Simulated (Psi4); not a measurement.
H₄AlFO₃Si, singlet, geometry from GFN2-xTB (such geometries of metal compounds can be far from the true shape).

The Psi4 input:
```
memory 2 GB

molecule {
0 1
  Si    1.93731957   -0.04910618   -0.27500279
  F     2.41616113    0.47005335    1.16792683
  O     0.33073686    0.00630992   -0.28791798
  Al   -1.34028914   -0.07290337   -0.13208687
  O    -1.97095177   -1.58782348    0.02539129
  O    -2.27315913    1.29328018   -0.14781995
  H     2.40109959   -1.42013611   -0.38009705
  H     2.42463853    0.93380317   -1.22918123
  H    -2.79663352   -2.03637906    0.14257180
  H    -2.16627753    2.23332923   -0.19469326
}

set basis sto-3g

energy('pbe')
print_variables()
```

What nuclear repulsion energy does PBE/STO-3G (Psi4) give?

364.6095 Eh

What dipole moment does PBE/STO-3G give?

1.59 D

Give the total energy at the level PBE/STO-3G.

-848.3972 Eh

Give the number of basis functions at the level PBE/STO-3G.

42
